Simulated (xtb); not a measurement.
C₃H₈BFO, SMILES CB(OC)CF. All values are semi-empirical tight-binding results from xtb (GFN2-xTB unless named), good for trends rather than for accurate numbers. Geometry optimised at GFN2-xTB. This is a generated structure with no PubChem entry under its InChIKey; it may be hypothetical. The values are those of a single conformer.

A frequency run showed that this geometry is not a minimum.

Problem. Estimate the properties. (Estimate from the structure and the level; the computed values follow.)

Solution. 
| Quantity | Value |
|---|---|
| point group as xtb finds it | Cs |
| orbital gap | 5.62 eV |
| dipole moment | 3.69 D |
| static polarisability (D4 model) | 56.5 bohr³ |
| solvation energy, GFN2-xTB/ALPB(water) | -3.3 kcal/mol |
| solvation energy, GFN2-xTB/ALPB(ch2cl2) | -6.3 kcal/mol |

Problem. Give the IR lines (harmonic; lines under 4 % of the strongest left out, lines within 3 cm⁻¹ merged). (Estimate from the structure and the level; the computed values follow.)

Solution. ν (cm⁻¹): 468 (w), 902 (m), 1007 (m), 1046 (m), 1114 (m), 1148 (m), 1199 (w), 1282 (w), 1347 (vs), 1389 (w), 1414 (m), 1470 (w), 2935 (w), 2949 (w), 2970 (w), 2978 (w), 2984 (w), 3007 (w), 3017 (w), 3067 (w) (against the strongest line: vs over 80 %, s over 45 %, m over 15 %, w over 4 %, vw less). 1 imaginary mode(s) remain.
